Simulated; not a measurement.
Values are calculated unless marked as measured or tabulated.
All-electron atom: the thorium ion Th4+ in [Xe] 4f14 5d10 6s1.5 6p6 6d0.5 (fractional occupations, a model configuration). Code: a radial shooting solver on a logarithmic mesh with Libxc functionals. Model: scalar-relativistic Kohn-Sham, PBE, spin-polarised, spherical densities, finite nucleus; open shells are filled with parallel spins first (spin-orbit coupling, left out, can overturn this in heavy ions); Fermi nuclear charge, rms radius 5.7848 fm.

Normalised radial functions P(r) = r R(r), r in bohr:

r,6s up
0.0008829,0.0576
0.001197,0.0699
0.001609,0.0835
0.00218,0.0982
0.002955,0.1124
0.004005,0.1237
0.005427,0.1282
0.007297,0.1206
0.009889,0.0939
0.0134,0.0422
0.01816,-0.0345
0.02462,-0.1225
0.0331,-0.1854
0.04485,-0.1742
0.06079,-0.0471
0.08239,0.1562
0.1117,0.2723
0.1501,0.1254
0.2035,-0.2281
0.2757,-0.3687
0.3737,0.0094
0.5065,0.5053
0.6864,0.3855
0.9228,-0.3424
1.251,-0.9406
1.695,-0.8764
2.297,-0.4353
3.113,-0.1143
4.186,-0.0151
5.673,-0.0007
7.688,0.0000

6s up: eigenvalue -80.129 eV, 5 radial nodes at r = 0.0160, 0.0655, 0.168, 0.372, 0.814 bohr, <r> = 1.51 bohr, 90 % of the charge inside 2.13 bohr.

The calculation behind this took 0.39 s on one thread (processor not recorded).
